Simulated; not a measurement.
Species: Hs+. Configuration: [Rn] 5f12 6d7 7s2 (not the ground configuration).

Calculated with a radial shooting solver on a logarithmic mesh with Libxc functionals: scalar-relativistic Kohn-Sham, PBE, spin-polarised, spherical densities, finite nucleus; open shells are filled with parallel spins first (spin-orbit coupling, left out, can overturn this in heavy ions); Fermi nuclear charge, rms radius 5.97 fm (estimated from 0.836 A^(1/3) + 0.57 fm).

Energy parts (eV):
part                       energy
total                 -1157073.44
kinetic                1486097.10
electron-nucleus      -3040625.25
Hartree                 414736.10
exchange-correlation    -17281.39

Orbitals (lengths in bohr, moments of r in powers of bohr; r(max) is where P^2 peaks):
orbital  occ.  eigenvalue (eV)   <1/r>       <r^4>    r(max)
1s up       1        -174150.2   170.6   7.843e-08  0.005804
1s down     1        -174150.2   170.6   7.843e-08  0.005804
2s up       1        -34843.25   40.31   9.793e-06   0.03683
2s down     1        -34843.13   40.31   9.793e-06   0.03683
2p up       3        -26854.33   29.84  0.00001108   0.03347
2p down     3        -26854.21   29.84  0.00001108   0.03347
3s up       1        -9257.616   14.50   0.0003466    0.1060
3s down     1        -9257.106   14.50   0.0003466    0.1060
3p up       3        -7113.547   11.65   0.0004873    0.1133
3p down     3        -7112.984   11.65   0.0004873    0.1133
3d up       5        -5706.947   10.55   0.0003891   0.09360
3d down     5        -5706.452   10.56   0.0003890   0.09360
4s up       1        -2602.724   6.353    0.006526    0.2348
4s down     1        -2602.337   6.352    0.006526    0.2348
4p up       3        -1907.545   5.269     0.01018    0.2597
4p down     3        -1907.227   5.269     0.01018    0.2597
4d up       5        -1371.719   4.728     0.01240    0.2623
4d down     5        -1371.351   4.728     0.01239    0.2623
4f up       7        -859.2781   4.378     0.01160    0.2219
4f down     7        -858.7410   4.378     0.01159    0.2219
5s up       1        -664.6929   2.992     0.09740    0.4706
5s down     1        -663.2118   2.995     0.09723    0.4704
5p up       3        -435.6464   2.484      0.1723    0.5342
5p down     3        -433.8998   2.486      0.1720    0.5340
5d up       5        -243.4611   2.118      0.3012    0.5888
5d down     5        -241.6094   2.119      0.3007    0.5886
5f up       7         -65.9389   1.671      0.8500    0.6624
5f down     5         -64.0016   1.672      0.8463    0.6621
6s up       1        -123.9543   1.348       1.796    0.9431
6s down     1        -122.0311   1.349       1.787    0.9425
6p up       3         -63.5615   1.046       4.497     1.138
6p down     3         -61.4569   1.048       4.504     1.136
6d up       5         -17.2985  0.7103       23.99     1.495
6d down     2         -15.3361  0.6994       27.19     1.498
7s up       1         -17.0586  0.5103       71.91     2.187
7s down     1         -15.7190  0.4956       81.18     2.223

The highest occupied level is 6d down at -15.336 eV. The spin density at the nucleus is -4.7 e/bohr^3 (1s -0.3, 2s -11.6, 3s -27.9, 4s 32.8, 5s -73.1, 6s -26.1, 7s 101.5). Spin moment in Bohr magnetons: 5. The density falls to 0.001 e/bohr^3 at r = 4.21 bohr.

Timing: the calculation behind this took 0.38 s (wall time) on one thread (processor not recorded).
